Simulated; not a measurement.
Results of a calculation; reference values are marked as such.
Isoelectronic series with 15 electrons, each ion in its NIST ground configuration. Level of theory: Dirac Kohn-Sham, PBE, spin-unpolarised, spherical densities, finite nucleus; open shells fill j = l - 1/2 first; Fermi nuclear charge, rms radius of each element as measured or else 0.836 A^(1/3) + 0.57 fm (a radial shooting solver on a logarithmic mesh with Libxc functionals). Total energies (hartree) and mean radii <r> (bohr) (* marks an orbital that is empty in some or all of the ions):

ion    configuration  E (hartree)  3d5/2*   3d3/2*   3p3/2    3p1/2   3s1/2    2p3/2
Sm47+   [Ne] 3s2 3p3   -8309.6636  0.2003   0.1973  0.2286   0.2190  0.2318  0.08600
Yb55+   [Ne] 3s2 3p3  -10872.2284  0.1733   0.1699  0.1979   0.1870  0.1988  0.07509
Pt63+   [Ne] 3s2 3p3  -13861.4785  0.1526   0.1488  0.1741   0.1619  0.1727  0.06652
Rn71+   [Ne] 3s2 3p3  -17329.1891  0.1362   0.1320  0.1551   0.1414  0.1514  0.05959
Pu79+   [Ne] 3s2 3p3  -21347.4400  0.1230   0.1184  0.1395   0.1241  0.1335  0.05387
No87+   [Ne] 3s2 3p3  -26020.5507  0.1120   0.1070  0.1265   0.1092  0.1181  0.04905
Ds95+   [Ne] 3s2 3p3  -31497.9896  0.1027  0.09733  0.1154  0.09602  0.1044  0.04493

Cost: 7 timed runs behind this needed 0.05 s of wall time each, on one thread (processor not recorded).
